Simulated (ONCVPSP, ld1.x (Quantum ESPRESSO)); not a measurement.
## Hardness and transferability of assorted potentials

Generated with ld1.x 7.5 (TM, RRKJ, ultrasoft, PAW), atompaw 4.2 or ONCVPSP 4.0.1. The cutoff is in Ry: for ld1.x and atompaw files where the sum of valence levels is converged to 10 mRy in a Bessel basis, for ONCV files where the hardest occupied wave has 1 mHa per electron of residual kinetic energy. The error is the largest all-electron minus pseudo excitation energy over each file’s own four to seven test configurations (ionisations up to +4, promotions, holes and added fractions of an electron), all of which were solved. The labels leave out finer settings (local radius, basis sizes, second energies), which also bear on the numbers. Spin-polarised tests are not counted. The rows are a selection from randomly drawn settings: files with unsolved tests, undetermined cutoffs or missed reference levels are left out.

A true bound ghost makes a file unfit for plane-wave use even where its test errors are small: the radial tests pick states by their node count and pass the ghost by.

| element | potential | cutoff (Ry) | largest error (meV) | bound ghosts |
| --- | --- | --- | --- | --- |
| N | TM semilocal, BLYP, scalar-relativistic, rc 0.75/1.40 (sp), local p, core correction yes, reference 2s2 2p3 | 110 | +797 | none |
| Al | RRKJ, LDA (PZ), scalar-relativistic, rc 1.90/1.65 (sp), local smoothed, core correction yes, reference 3s2 3p1 | 18 | +14 | none |
| Al | ultrasoft, PBE, non-relativistic, rc 1.70/1.80/2.05 (spd), local smoothed, core correction no, reference 3s2 3p1 | 10 | +48 | none |
| As | ultrasoft, LDA (PZ), scalar-relativistic, rc 1.70/1.75/1.10 (spd), local smoothed, core correction yes, reference 3d10 4s2 4p3 | 140 | -710 | s |
| Mo | ONCV, LDA (Perdew-Zunger), scalar-relativistic, rc 1.75/1.15/2.55 (spd), local smoothed, core correction no, reference 4s2 4p6 4d5 5s1, qcut 5.9/8.2/6.3, projectors 2/2/3 | 63 | +55 | none |
| Cs | TM, PBE, scalar-relativistic, rc 4.60/3.98/4.72 (spd), local s, core correction no, reference 5d0 6s1 6p0 | 6 | +126 | p |
| Bi | ONCV, PBE, scalar-relativistic, rc 1.40/1.35/1.35 (spd), local d, core correction yes, reference 5s2 5p6 5d10 6s1.75 6p3.25, qcut 10.6/12.6/13.3, projectors 2/2/0 | 100 | -9.6 | none |
| Cf | ONCV, PBE, fully relativistic, rc 2.00/1.95/3.55 (spd), local smoothed, core correction yes, reference 6s2 6p6 6d1 7s1, qcut 6.3/7.3/3.8, projectors 2/2/3 | 35 | -158 | none |

Q: Fill in the row for F: RRKJ, PBE, non-relativistic, rc 0.65/1.55/1.30 (spd), local smoothed, core correction no, reference 2s2 2p5.

A: cutoff 140 Ry, largest error +1500 meV, bound ghosts: none.

Timing: 9 timed runs behind this took 0.56 to 16 s of wall time each (median 3.1 s), on one thread (processor not recorded).
